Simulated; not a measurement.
Results of a calculation; reference values are marked as such.
Exchange energies: the exact (Fock) value of the Kohn-Sham orbitals and density-functional approximations, in hartree. Species: Re [Xe] 4f14 5d5 6s2; Xe [Xe]; Mc [Rn] 5f14 6d10 7s2 7p3; Mn+ [Ar] 3d5 4s1; La3+ [Xe]. Level of theory: non-relativistic Kohn-Sham, LDA (Slater exchange, Perdew-Wang correlation), spin-polarised, spherical densities, point nucleus (a radial shooting solver on a logarithmic mesh with Libxc functionals). Every spin shell is full or empty, so the densities are truly spherical. Functionals are evaluated on that one density, not self-consistently.

functional,Re,Xe,Mc,Mn+,La3+
exact,-309.829,-178.945,-620.346,-50.7275,-193.636
LDA,-298.04,-170.51,-600.18,-47.475,-184.69
PBE,-309.12,-178.17,-618.13,-50.588,-192.82
PBEsol,-304.47,-174.98,-610.54,-49.325,-189.44
revPBE,-309.40,-178.40,-618.51,-50.728,-193.06
PW86,-309.08,-178.52,-617.03,-50.963,-193.15
OPTX,-315.81,-181.25,-634.43,-51.049,-196.27
WC,-308.20,-177.44,-616.85,-50.204,-192.07
AM05,-298.69,-171.05,-601.03,-47.812,-185.27
EV93,-308.66,-178.27,-616.45,-51.059,-192.89
revTPSS,-307.35,-177.26,-614.76,-50.481,-191.83
r2SCAN,-309.56,-178.71,-618.55,-50.797,-193.36
Tao-Mo,-307.57,-177.46,-615.09,-50.596,-192.03
TASK,-304.22,-175.00,-610.38,-49.388,-189.42

Cost: 5 timed runs behind this needed 0.14 to 0.34 s of wall time each (median 0.2 s), on one thread (processor not recorded).
